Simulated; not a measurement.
Effect of the nuclear size on neutral livermorium, [Rn] 5f14 6d10 7s2 7p4. Method: Dirac Kohn-Sham, relativistic LDA (MacDonald-Vosko exchange, VWN5 correlation), spin-unpolarised, spherical densities, finite nucleus; open shells fill j = l - 1/2 first; Fermi nuclear charge, rms radius 6.12 fm; computed with a radial shooting solver on a logarithmic mesh with Libxc functionals. The rms radius is varied about that value; shifts are against it.

rms radius (fm)  total energy shift (eV)  density at nucleus (e/bohr^3)  1s1/2 shift (meV)  2s1/2 shift (meV)  6s1/2 shift (meV)  6p1/2 shift (meV)  7s1/2 shift (meV)  7p1/2 shift (meV)  7p3/2 shift (meV)
4.8981                             -1510                      6.186e+07            -520000            -117000               -647               -105              -96.0              -7.09               5.07
5.6389                              -595                      5.359e+07            -205000             -46000               -255              -41.5              -37.8              -2.81               2.01
6.1226                                 0                      4.927e+07              0.000              0.000              0.000              0.000              0.000              0.000              0.000
6.3369                               263                      4.758e+07              91000              20300                113               18.4               16.7               1.25             -0.892
6.7838                               812                      4.438e+07             281000              62600                347               57.0               51.4               3.87              -2.75

Slopes of the eigenvalues against <r^2> in GHz/fm^2, as finite differences over the two radii next to the reference (eigenvalue slopes, not the field-shift constants of lines): 1s1/2 8570000, 2s1/2 1920000, 6s1/2 10600, 6p1/2 1730, 7s1/2 1580, 7p1/2 118, 7p3/2 -83.9.

Run times: 5 timed runs behind this needed 0.3 s of wall time each, on one thread (processor not recorded).
